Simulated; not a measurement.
## Nudged elastic band run: CH₇BFN

The input (input.yaml):

```yaml
crystal:
  periodic: [false, false, false]
  atoms:
    - { symbol: B, position_ang: [0.010572, -0.289688, 0.423482] }
    - { symbol: C, position_ang: [-0.042113, 0.406366, 1.871461] }
    - { symbol: H, position_ang: [-1.022267, 0.28722, 2.373064] }
    - { symbol: H, position_ang: [0.738704, 0.033276, 2.564987] }
    - { symbol: H, position_ang: [0.123178, 1.494546, 1.775579] }
    - { symbol: F, position_ang: [1.281428, -0.299558, -0.184754] }
    - { symbol: H, position_ang: [-0.897448, 0.001327, -0.350315] }
    - { symbol: "N", position_ang: [-0.250319, -1.98023, 0.689721] }
    - { symbol: H, position_ang: [-1.054306, -2.344489, 0.165456] }
    - { symbol: H, position_ang: [0.596286, -2.453525, 0.346913] }
    - { symbol: H, position_ang: [-0.374317, -2.220646, 1.681605] }
basis:
  gaussian: { orbitals: "6-31G*" }
hamiltonian:
  xc: pbe
  dispersion: d4
neb:
  order_check: false
  images: 9
  f_tol: 0.05
  max_iterations: 60
  final_atoms:
    - { symbol: B, position_ang: [-0.13659582, -0.78794428, -0.96781882] }
    - { symbol: C, position_ang: [-0.03641945, 0.10895179, 2.94381643] }
    - { symbol: H, position_ang: [-0.41617398, 0.93485609, 3.56405572] }
    - { symbol: H, position_ang: [0.85899209, -0.31869506, 3.42112778] }
    - { symbol: H, position_ang: [0.21577533, 0.48732265, 1.94241547] }
    - { symbol: F, position_ang: [0.3466259, 0.38298719, -0.48910843] }
    - { symbol: H, position_ang: [-0.58532186, -0.81940907, -2.0870891] }
    - { symbol: "N", position_ang: [-0.10713635, -1.93235577, -0.15717345] }
    - { symbol: H, position_ang: [-0.46120239, -2.8316129, -0.47029894] }
    - { symbol: H, position_ang: [0.24801593, -1.92591801, 0.79762507] }
    - { symbol: H, position_ang: [-0.81716139, -0.66358363, 2.85964727] }
  initial_path:
    images:
      - { positions_ang: [[0.010572, -0.289688, 0.423482], [-0.042113, 0.406366, 1.871461], [-1.022267, 0.28722, 2.373064], [0.738704, 0.033276, 2.564987], [0.123178, 1.494546, 1.775579], [1.281428, -0.299558, -0.184754], [-0.897448, 0.001327, -0.350315], [-0.250319, -1.98023, 0.689721], [-1.054306, -2.344489, 0.165456], [0.596286, -2.453525, 0.346913], [-0.374317, -2.220646, 1.681605]] }
      - { positions_ang: [[0.01464349, -0.24733411, 0.33003058], [-0.03478323, 0.33775355, 1.87732157], [-1.02122344, 0.18934413, 2.3529814], [0.73947503, -0.09964556, 2.51934003], [0.14601306, 1.41641663, 1.86071831], [1.26233721, -0.26846122, -0.28364451], [-0.91558427, -0.0198305, -0.4117702], [-0.24968358, -1.93751953, 0.68349779], [-0.97600672, -2.38175101, 0.14294277], [0.47883579, -2.35684341, 0.61089903], [-0.33462534, -1.99752996, 1.67488222]] }
      - { positions_ang: [[0.01871498, -0.20498022, 0.23657915], [-0.02745345, 0.2691411, 1.88318214], [-1.02017987, 0.09146826, 2.33289881], [0.74024606, -0.23256712, 2.47369307], [0.16884812, 1.33828726, 1.94585761], [1.24324641, -0.23736445, -0.38253502], [-0.93372054, -0.040988, -0.4732254], [-0.24904816, -1.89480905, 0.67727459], [-0.89770744, -2.41901303, 0.12042954], [0.36138558, -2.26016183, 0.87488505], [-0.29493368, -1.77441393, 1.66815945]] }
      - { positions_ang: [[0.02278647, -0.16262634, 0.14312773], [-0.02012368, 0.20052865, 1.8890427], [-1.01913631, -0.00640761, 2.31281621], [0.74101709, -0.36548868, 2.4280461], [0.19168318, 1.26015789, 2.03099692], [1.22415562, -0.20626767, -0.48142552], [-0.95185681, -0.0621455, -0.5346806], [-0.24841274, -1.85209858, 0.67105138], [-0.81940817, -2.45627504, 0.09791632], [0.24393537, -2.16348024, 1.13887108], [-0.25524203, -1.55129789, 1.66143667]] }
      - { positions_ang: [[0.02685796, -0.12027245, 0.0496763], [-0.0127939, 0.13191621, 1.89490327], [-1.01809274, -0.10428348, 2.29273362], [0.74178813, -0.49841024, 2.38239913], [0.21451824, 1.18202852, 2.11613623], [1.20506482, -0.1751709, -0.58031603], [-0.96999308, -0.083303, -0.5961358], [-0.24777733, -1.8093881, 0.66482818], [-0.74110889, -2.49353705, 0.07540309], [0.12648516, -2.06679866, 1.40285711], [-0.21555037, -1.32818185, 1.65471389]] }
      - { positions_ang: [[0.03092945, -0.07791856, -0.04377512], [-0.00546413, 0.06330376, 1.90076384], [-1.01704918, -0.20215935, 2.27265102], [0.74255916, -0.6313318, 2.33675217], [0.23735329, 1.10389914, 2.20127554], [1.18597403, -0.14407412, -0.67920654], [-0.98812935, -0.1044605, -0.657591], [-0.24714191, -1.76667763, 0.65860497], [-0.66280961, -2.53079906, 0.05288986], [0.00903496, -1.97011707, 1.66684313], [-0.17585871, -1.10506581, 1.64799112]] }
      - { positions_ang: [[-0.0025756, -0.2199237, -0.22858386], [-0.01165519, 0.07243336, 2.10937436], [-0.89687414, 0.02524374, 2.53093196], [0.76584575, -0.56880445, 2.55362729], [0.2330377, 0.98058385, 2.14950352], [1.0181044, -0.03866186, -0.64118692], [-0.90756785, -0.24745021, -0.94349062], [-0.2191408, -1.79981326, 0.49544929], [-0.62248817, -2.59096183, -0.0517479], [0.05683115, -1.96127726, 1.49299952], [-0.30411925, -1.01676938, 1.89032235]] }
      - { positions_ang: [[-0.03608066, -0.36192885, -0.4133926], [-0.01784626, 0.08156297, 2.31798488], [-0.7766991, 0.25264683, 2.7892129], [0.78913233, -0.50627711, 2.77050241], [0.22872211, 0.85726855, 2.09773151], [0.85023478, 0.0667504, -0.60316729], [-0.82700635, -0.39043993, -1.22939024], [-0.19113969, -1.83294888, 0.33229361], [-0.58216672, -2.6511246, -0.15638566], [0.10462734, -1.95243745, 1.31915591], [-0.43237978, -0.92847294, 2.13265358]] }
      - { positions_ang: [[-0.06958571, -0.50393399, -0.59820134], [-0.02403732, 0.09069258, 2.5265954], [-0.65652406, 0.48004992, 3.04749384], [0.81241892, -0.44374976, 2.98737753], [0.22440651, 0.73395325, 2.0459595], [0.68236515, 0.17216266, -0.56514767], [-0.74644486, -0.53342964, -1.51528986], [-0.16313857, -1.86608451, 0.16913792], [-0.54184528, -2.71128736, -0.26102342], [0.15242354, -1.94359764, 1.1453123], [-0.56064032, -0.84017651, 2.37498481]] }
      - { positions_ang: [[-0.10309077, -0.64593914, -0.78301008], [-0.03022839, 0.09982219, 2.73520591], [-0.53634902, 0.70745301, 3.30577478], [0.83570551, -0.38122241, 3.20425266], [0.22009092, 0.61063795, 1.99418749], [0.51449553, 0.27757493, -0.52712805], [-0.66588336, -0.67641935, -1.80118948], [-0.13513746, -1.89922014, 0.00598224], [-0.50152384, -2.77145013, -0.36566118], [0.20021973, -1.93475782, 0.97146868], [-0.68890085, -0.75188007, 2.61731604]] }
      - { positions_ang: [[-0.13659582, -0.78794428, -0.96781882], [-0.03641945, 0.10895179, 2.94381643], [-0.41617398, 0.93485609, 3.56405572], [0.85899209, -0.31869506, 3.42112778], [0.21577533, 0.48732265, 1.94241547], [0.3466259, 0.38298719, -0.48910843], [-0.58532186, -0.81940907, -2.0870891], [-0.10713635, -1.93235577, -0.15717345], [-0.46120239, -2.8316129, -0.47029894], [0.24801593, -1.92591801, 0.79762507], [-0.81716139, -0.66358363, 2.85964727]] }
```

Launched with:

```bash
$ dft run input.yaml --threads 1 --pin off --max-ram 2048MiB --backend cpu --events-out ev --progress --plain --runs-dir out
```

Output, in part (warnings, iteration lines, the closing report on the highest movable image, with atoms numbered from 0):

```
NEB end point (image 0): max|allowed force component| = 1.743e-2 eV/Å (the criterion of neb.relax_end_points is 1.000e-2)
NEB end point (image 10): max|allowed force component| = 1.693e-2 eV/Å (the criterion of neb.relax_end_points is 1.000e-2)
NEB iter   1: max|band force component| = 3.754e1 eV/Å  barrier→ = 11.3352 eV  barrier← = 11.9642 eV  Δτ_max = 0.1963 Å  (293 SCF iters)
NEB iter   2: max|band force component| = 6.483e0 eV/Å  barrier→ = 4.4784 eV  barrier← = 5.1074 eV  Δτ_max = 0.1996 Å  (299 SCF iters)
NEB iter   3: max|band force component| = 2.967e0 eV/Å  barrier→ = 3.2150 eV  barrier← = 3.8439 eV  Δτ_max = 0.2000 Å  (284 SCF iters)
NEB iter   4: max|band force component| = 3.962e0 eV/Å  barrier→ = 2.5154 eV  barrier← = 3.1444 eV  Δτ_max = 0.1015 Å  (271 SCF iters)
NEB iter   5: max|band force component| = 1.271e0 eV/Å  barrier→ = 2.0276 eV  barrier← = 2.6566 eV  Δτ_max = 0.2000 Å  (250 SCF iters)
NEB iter   6: max|band force component| = 3.187e0 eV/Å  barrier→ = 2.0516 eV  barrier← = 2.6805 eV  Δτ_max = 0.1032 Å  (250 SCF iters)
NEB iter   7: max|band force component| = 1.987e0 eV/Å  barrier→ = 2.1761 eV  barrier← = 2.8050 eV  Δτ_max = 0.1002 Å  (256 SCF iters)
NEB iter   8: max|band force component| = 1.372e0 eV/Å  barrier→ = 2.0393 eV  barrier← = 2.6683 eV  Δτ_max = 0.1011 Å  (250 SCF iters)
NEB iter   9: max|band force component| = 1.406e0 eV/Å  barrier→ = 1.8358 eV  barrier← = 2.4648 eV  Δτ_max = 0.1001 Å  (248 SCF iters)
NEB iter  10: max|band force component| = 9.984e-1 eV/Å  barrier→ = 1.5843 eV  barrier← = 2.2132 eV  Δτ_max = 0.1998 Å  (248 SCF iters)
NEB iter  11: max|band force component| = 1.256e0 eV/Å  barrier→ = 1.3169 eV  barrier← = 1.9459 eV  Δτ_max = 0.1005 Å  (250 SCF iters)
NEB iter  12: max|band force component| = 5.194e-1 eV/Å  barrier→ = 1.0562 eV  barrier← = 1.6852 eV  Δτ_max = 0.1664 Å  (247 SCF iters)
NEB iter  13: max|band force component| = 5.141e-1 eV/Å  barrier→ = 0.9417 eV  barrier← = 1.5707 eV  Δτ_max = 0.1325 Å  (245 SCF iters)
NEB iter  14: max|band force component| = 1.781e0 eV/Å  barrier→ = 0.9249 eV  barrier← = 1.5539 eV  CI = image 3  Δτ_max = 0.2000 Å  (244 SCF iters)
NEB iter  15: max|band force component| = 1.609e0 eV/Å  barrier→ = 1.3513 eV  barrier← = 1.9803 eV  CI = image 3  Δτ_max = 0.2000 Å  (246 SCF iters)
NEB iter  16: max|band force component| = 8.525e-1 eV/Å  barrier→ = 1.6771 eV  barrier← = 2.3061 eV  CI = image 3  Δτ_max = 0.1195 Å  (247 SCF iters)
NEB iter  17: max|band force component| = 8.186e-1 eV/Å  barrier→ = 1.6579 eV  barrier← = 2.2869 eV  CI = image 3  Δτ_max = 0.0582 Å  (249 SCF iters)
NEB iter  18: max|band force component| = 4.464e-1 eV/Å  barrier→ = 1.6271 eV  barrier← = 2.2560 eV  CI = image 3  Δτ_max = 0.0639 Å  (255 SCF iters)
NEB iter  19: max|band force component| = 1.333e-1 eV/Å  barrier→ = 1.6077 eV  barrier← = 2.2367 eV  CI = image 3  Δτ_max = 0.0394 Å  (252 SCF iters)
NEB iter  20: max|band force component| = 1.038e-1 eV/Å  barrier→ = 1.6054 eV  barrier← = 2.2344 eV  CI = image 3  Δτ_max = 0.0451 Å  (255 SCF iters)
NEB iter  21: max|band force component| = 1.078e-1 eV/Å  barrier→ = 1.6047 eV  barrier← = 2.2337 eV  CI = image 3  Δτ_max = 0.0225 Å  (249 SCF iters)
NEB iter  22: max|band force component| = 3.822e-2 eV/Å  barrier→ = 1.6042 eV  barrier← = 2.2331 eV  CI = image 3  Δτ_max = 0.0000 Å  (489 SCF iters)
Total energy: -6027.28622607 eV, -221.4986833668 hartree
Atom 0 at     0.007271    -0.495588     0.245703 Å, force    -0.003636    -0.001291     0.019073 eV/Å
Atom 1 at    -0.081556     0.177603     1.991484 Å, force    -0.020843    -0.041527    -0.027200 eV/Å
Atom 2 at    -1.012256     0.218041     2.586688 Å, force     0.001610     0.000277    -0.006186 eV/Å
Atom 3 at     0.781450    -0.014072     2.652914 Å, force     0.001795     0.001062     0.004837 eV/Å
Atom 4 at     0.045045     1.189421     1.573939 Å, force     0.011293     0.000313     0.008145 eV/Å
Atom 5 at     1.280200    -0.214247    -0.190901 Å, force     0.007176     0.004563    -0.011237 eV/Å
Atom 6 at    -0.937548     0.010650    -0.322998 Å, force    -0.003793    -0.001623     0.004897 eV/Å
Atom 7 at    -0.240606    -2.021185     0.567536 Å, force    -0.016672     0.000414    -0.007379 eV/Å
Atom 8 at    -1.007499    -2.494056     0.087188 Å, force     0.007419    -0.007051    -0.002297 eV/Å
Atom 9 at     0.600525    -2.601180     0.610326 Å, force     0.001846     0.001618     0.006161 eV/Å
Atom 10 at    -0.325628    -1.120789     1.555318 Å, force     0.013806     0.043244     0.011187 eV/Å
Dipole moment:    -0.182443    -0.421197     0.211208 e Å
```

It converged. The profile has 2 maxima (images 1, 3) with wells between them (image 2): this band takes more than one step, which may be the mechanism or a detour left from its start path. Neighbouring images differ by up to 1.6 eV, so the band resolves the path poorly. A vibrational analysis at the climbing image gives one clearly imaginary mode, 1339i cm⁻¹: a first-order saddle point. The orbitals stay closed-shell, which can raise the energy where a bond breaks towards radicals; this wasn't checked here.

Final band (atoms are numbered from 1 in the order of the input):

| image | path coordinate (Å) | energy (kcal/mol) | B1–C2 (Å) | N8–H11 (Å) | C2–H11 (Å) |
| --- | --- | --- | --- | --- | --- |
| 0 | 0.00 | 0.0 | 1.61 | 1.03 | 2.65 |
| 1 | 1.12 | 1.3 | 1.62 | 1.03 | 2.75 |
| 2 | 2.23 | 0.4 | 1.61 | 1.03 | 2.47 |
| 3 | 3.35 | 37.0 | 1.87 | 1.34 | 1.39 |
| 4 | 4.11 | 2.1 | 2.46 | 1.96 | 1.11 |
| 5 | 4.87 | -11.4 | 2.97 | 2.44 | 1.10 |
| 6 | 5.63 | -13.6 | 3.39 | 2.85 | 1.10 |
| 7 | 6.39 | -13.8 | 3.57 | 2.99 | 1.10 |
| 8 | 7.15 | -14.1 | 3.72 | 3.06 | 1.10 |
| 9 | 7.91 | -14.3 | 3.86 | 3.17 | 1.10 |
| 10 | 8.68 | -14.5 | 4.01 | 3.35 | 1.10 |

Run time: 7.6 min on 1 thread of Arm Neoverse V1, on a shared host, peak memory 0.12 GiB.
